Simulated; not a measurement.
Geometry (Å), basis def2-TZVPD:
```xyz
3

Zn    -0.04728    -0.00766     0.00429
H      0.95090    -1.33051     0.01938
H      0.46755     1.56023    -0.14811
```

Output of a run of the program:

```
WARN dft: RAYON_NUM_THREADS=1 ignored (pool sized by the plan → 1); use --threads N
Functional definition: B3LYP
integrals: 0.02 GiB planned
575 factors; integrals over basis functions are off by at most 6.5e-4 eV
mean field: 0.25 GiB planned
mean field evaluation 1: about -48449.8140 eV, gradient 3.9e1 eV
mean field evaluation 2: about -48443.5851 eV, gradient 8.2e1 eV
mean field evaluation 4: about -48452.7690 eV, gradient 8.9e-1 eV
mean field evaluation 8: about -48452.8160 eV, gradient 5.1e-2 eV
mean field evaluation 16: about -48452.8161 eV, gradient 5.0e-5 eV
mean field evaluation 32: about -48452.0974 eV, gradient 7.0e-1 eV
mean field -48452.81608820 eV, -1780.6081487428 hartree, gradient 7.5e-6 eV, S^2 0.751290; 4 other end points of the search recorded, 0 dependent functions left out
the calculation of the forces begins
reference -48452.81629152 eV, -1780.6081562150 hartree; 17, 16 occupied and 52, 53 virtual orbitals, 575 factors
Total energy: -48452.81629152 eV, -1780.6081562150 hartree
Atom 0 at    -0.047282    -0.007657     0.004291 Å, force     0.306176     0.049585    -0.027787 eV/Å
Atom 1 at     0.950903    -1.330511     0.019376 Å, force    -0.160591     0.020082     0.011294 eV/Å
Atom 2 at     0.467549     1.560228    -0.148107 Å, force    -0.145585    -0.069667     0.016493 eV/Å
Dipole moment:     0.027740     0.004493    -0.002518 e Å
```

Question: Write an input that produces this run.

Answer: Several could match; the one computed here: 
Input:
```yaml
crystal:
  periodic: [false, false, false]
  atoms:
    - {symbol: Zn, position_ang: [-0.04728173, -0.00765725, 0.00429104]}
    - {symbol: H, position_ang: [0.95090284, -1.33051051, 0.01937606]}
    - {symbol: H, position_ang: [0.46754920, 1.56022813, -0.14810737]}
basis:
  gaussian:
    orbitals: def2-TZVPD
hamiltonian:
  xc: {name: B3LYP}
total_charge: -1
magnetization: {spin_polarized: true, initial_magnetization: 1}
output: {forces: true}
```
